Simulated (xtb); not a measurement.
BiCl₃ (SMILES [Cl][Bi]([Cl])[Cl]), singlet, geometry from GFN2-xTB (such geometries of metal compounds can be far from the true shape).

xtb was given this input:
```
$ xtb mol.xyz --gfn 0 --opt --json

# file mol.xyz
4

Bi    -0.00428098    -0.00067467     0.50283800
Cl    -1.83162453    -0.99302219    -0.83533113
Cl     0.06534181     2.09049123    -0.81504384
Cl     1.78718399    -1.09417508    -0.80465760
```

Q: What total energy at the end of the optimisation does GFN0-xTB (xtb 6.7.1) give?

A: -15.5615 Eh

Q: Give the HOMO-LUMO gap at the level GFN0-xTB.

A: 7.04 eV
